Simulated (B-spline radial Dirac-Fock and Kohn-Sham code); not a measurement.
**Db⁵⁺: M5-N67N67 lines in intermediate coupling**

System: the Db⁵⁺ ion, configuration [Rn] 5f14 (predicted ground configuration).

Input of the calculation (task.json; shells as n, l, electrons):

```json
{"items": [{
  "Z": 105,
  "q": 5,
  "cfg": [[1, 0, 2], [2, 0, 2], [2, 1, 6], [3, 0, 2], [3, 1, 6], [3, 2, 10], [4, 0, 2], [4, 1, 6], [4, 2, 10], [4, 3, 14], [5, 0, 2], [5, 1, 6], [5, 2, 10], [5, 3, 14], [6, 0, 2], [6, 1, 6]],
  "A": 268,
  "rrms": 5.9599,
  "do": ["binding", "quiet", "double"]
}]}
```

Launch: `python xray_run.py task.json out`

Method: ΔSCF Dirac-Fock with Breit, self-energy and vacuum polarisation, finite nucleus, configuration average. Computed with a radial atomic solver. The two-hole levels come from diagonalising the Coulomb interaction among the jj configurations; intensities are independent-particle Coulomb rates. Kinetic energies are from the vacuum level. Correlation and solid-state effects are left out.

| kinetic energy (eV) | J | leading jj holes (weight) | leading LS term (weight) | intensity (%) |
| --- | --- | --- | --- | --- |
| 3523.5 | 0 | N6N6 (0.97) | ¹S0 (0.60) | 0.2 |
| 3538.3 | 2 | N6N6 (0.97) | ¹D2 (0.45) | 1.0 |
| 3544.3 | 4 | N6N6 (1.00) | ³H4 (0.70) | 0.7 |
| 3556.6 | 1 | N6N7 (1.00) | ³P1 (1.00) | 0.3 |
| 3558.7 | 6 | N6N7 (0.98) | ¹I6 (0.93) | 41.7 |
| 3560.6 | 2 | N6N7 (0.96) | ³P2 (0.57) | 1.6 |
| 3566.8 | 3 | N6N7 (1.00) | ³F3 (1.00) | 2.8 |
| 3567.3 | 4 | N6N7 (1.00) | ¹G4 (0.37) | 6.6 |
| 3569.6 | 5 | N6N7 (1.00) | ³H5 (1.00) | 9.3 |
| 3572.8 | 0 | N7N7 (0.97) | ³P0 (0.60) | 0.5 |
| 3584.1 | 2 | N7N7 (0.98) | ¹D2 (0.53) | 3.4 |
| 3591.0 | 4 | N7N7 (1.00) | ³F4 (0.60) | 9.2 |
| 3592.7 | 6 | N7N7 (0.98) | ³H6 (0.93) | 22.7 |

The strongest line, by its leading LS label ¹I6, lies at 3558.7 eV. The mean weight of the leading component is 0.99 in jj and 0.71 in LS coupling, so jj labels describe these levels better.
